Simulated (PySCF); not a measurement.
Bh⁶⁹⁺: ionisation energy

Bh⁶⁹⁺ [Kr] 4d2 [4d3/2^2, M_J = 2] → Bh⁷⁰⁺ [Kr] 4d1 [4d3/2^1, M_J = 3/2], as a difference of total energies. Calculation: PySCF 2.14, in an uncontracted even-tempered set (15 s from 14 bohr⁻², ratio 2.8; 14 p from 18 bohr⁻², ratio 2.8; 9 d from 18 bohr⁻², ratio 2.8; 3 f from 66 bohr⁻², ratio 3); the two-component X2C-1e Hamiltonian. Correlated levels: [Ar] 3d10 frozen; the 86 highest virtual spinors dropped. "Screened" scales the spin-orbit matrix elements by Boettger's factors to mimic the two-electron term; Breit and QED terms are absent.

```csv
method,ionisation energy (eV)
GHF (spin-free),5003.0
GMP2 (spin-free),5002.6
GHF (screened spin-orbit),5075.8
GMP2 (screened spin-orbit),5075.8
```

Breit and QED terms and the two-electron picture change are absent.

The spin-free rows relax to the high-spin LS determinant and lack the spin-orbit shift.

The labels give the starting determinants; with spin-orbit coupling the two ends relaxed to ⟨J²⟩ = 6.00, ⟨L²⟩ = 10.39, ⟨S²⟩ = 1.91 and ⟨J²⟩ = 3.75, ⟨L²⟩ = 6.46, ⟨S²⟩ = 1.21.

For comparison: 5080 ± 50 eV (theoretical estimate listed by NIST; NIST Atomic Spectra Database, ionization energies).
